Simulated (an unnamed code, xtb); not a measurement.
# Isomers of C2H10GeOSi in order of energy

5 gas-phase structures of C2H10GeOSi, from a drawn sample of its isomers (lower ones may exist). Each was relaxed with GFN2-xTB; where two conformers were screened, the lower at r2SCAN-D4/def2-SVP//GFN2-xTB is listed:

A. `C[SiH2][O][GeH2][CH3]`, a singlet
B. `[SiH3]OC[CH2][GeH3]`, a singlet
C. `CO[SiH2][GeH2][CH3]`, a singlet
D. `CO[SiH2][CH2][GeH3]`, a singlet
E. `CCO[SiH2][GeH3]`, a singlet

Estimate their order in r2SCAN-D4/def2-SVP//GFN2-xTB energy at these geometries, lowest first.

Calculated order at r2SCAN-D4/def2-SVP//GFN2-xTB: A (0.0), C (129.3), D (129.9), E (137.3), B (170.7) kJ/mol. Less than 1 kcal/mol parts C and D, so the order within that pair means little.

Energies above the lowest of each column, in kJ/mol; the last columns are at r2SCAN-D4/def2-SVP geometries and were run for some of them only (a dash: not run or not comparable):

```json
{"structure": "A", "GFN2-xTB": "0.0", "HF/STO-3G": "0.0", "r2SCAN-D4/def2-SVP//GFN2-xTB": "0.0", "r2SCAN-D4/def2-SVP": "0.0", "CCSD(T)/def2-SVP + ΔMP2/def2-TZVPP": "0.0"}
{"structure": "C", "GFN2-xTB": "57.9", "HF/STO-3G": "66.2", "r2SCAN-D4/def2-SVP//GFN2-xTB": "129.3", "r2SCAN-D4/def2-SVP": "125.6", "CCSD(T)/def2-SVP + ΔMP2/def2-TZVPP": "138.9"}
{"structure": "D", "GFN2-xTB": "92.0", "HF/STO-3G": "80.6", "r2SCAN-D4/def2-SVP//GFN2-xTB": "129.9", "r2SCAN-D4/def2-SVP": "126.7", "CCSD(T)/def2-SVP + ΔMP2/def2-TZVPP": "136.9"}
{"structure": "E", "GFN2-xTB": "32.8", "HF/STO-3G": "84.0", "r2SCAN-D4/def2-SVP//GFN2-xTB": "137.3", "r2SCAN-D4/def2-SVP": "–", "CCSD(T)/def2-SVP + ΔMP2/def2-TZVPP": "–"}
{"structure": "B", "GFN2-xTB": "65.6", "HF/STO-3G": "121.5", "r2SCAN-D4/def2-SVP//GFN2-xTB": "170.7", "r2SCAN-D4/def2-SVP": "–", "CCSD(T)/def2-SVP + ΔMP2/def2-TZVPP": "–"}
```

Every level run on A puts it lowest or level with the lowest. CCSD(T)/def2-SVP + ΔMP2/def2-TZVPP orders those it was run on as A (0.0), D (136.9), C (138.9) kJ/mol. Less than 1 kcal/mol parts D and C, so the order within that pair means little. Flexible structures stand in one conformer each, not always the lowest. Frequencies (GFN2-xTB) were run for A, C, D alone. ΔMP2 is the change of the MP2 energy from the smaller to the larger basis.

Over these structures GFN2-xTB departs from r2SCAN-D4/def2-SVP//GFN2-xTB by 35.9 kJ/mol on average once a common shift is removed. The r2SCAN-D4/def2-SVP//GFN2-xTB energy: about 2 s on a shared host (unnamed code, xtb 6.7.1).

Hardware used for the timed runs behind this: 4 threads of Arm Neoverse V1. The machines were shared, and the unnamed code was a development build.
